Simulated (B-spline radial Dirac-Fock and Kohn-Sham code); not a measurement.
Diagram lines of Mt¹⁰⁺

System: Mt¹⁰⁺, [Rn] 5f13 (tabulated as the ground configuration, which this calculation does not bear out).

The computed values come from an atomic code on a B-spline grid: ΔSCF Dirac-Fock with Breit, self-energy and vacuum polarisation, finite nucleus, configuration average. A line energy is the difference of two single-hole energies; the list is a selection of electric-dipole transitions between resolved j subshells. Correlation energy is missing from these numbers.

| line | energy (keV) | wavelength (Å) |
| --- | --- | --- |
| Kβ2' (K-N3) | 175.445 | 0.070668 |
| Kβ2'' (K-N2) | 174.816 | 0.070923 |
| Kβ1 (K-M3) | 170.433 | 0.072747 |
| Kβ3 (K-M2) | 168.214 | 0.073706 |
| Kα1 (K-L3) | 151.771 | 0.081692 |
| Kα2 (K-L2) | 142.596 | 0.086948 |
| Lγ4 (L1-O3) | 35.366 | 0.35058 |
| Lγ6 (L2-O4) | 34.455 | 0.35984 |
| Lγ3 (L1-N3) | 33.916 | 0.36556 |
| Lγ2 (L1-N2) | 33.286 | 0.37248 |
| Lγ1 (L2-N4) | 33.218 | 0.37325 |
| Lγ5 (L2-N1) | 31.981 | 0.38768 |
| Lβ3 (L1-M3) | 28.903 | 0.42896 |
| Lβ1 (L2-M4) | 28.594 | 0.43361 |
| Lβ4 (L1-M2) | 26.684 | 0.46464 |
| Lβ5 (L3-O5) | 25.306 | 0.48993 |
| Lη (L2-M1) | 25.119 | 0.49359 |
| Lβ7 (L3-O1) | 24.845 | 0.49903 |
| Lβ2 (L3-N5) | 24.148 | 0.51343 |
| Lβ15 (L3-N4) | 24.043 | 0.51567 |
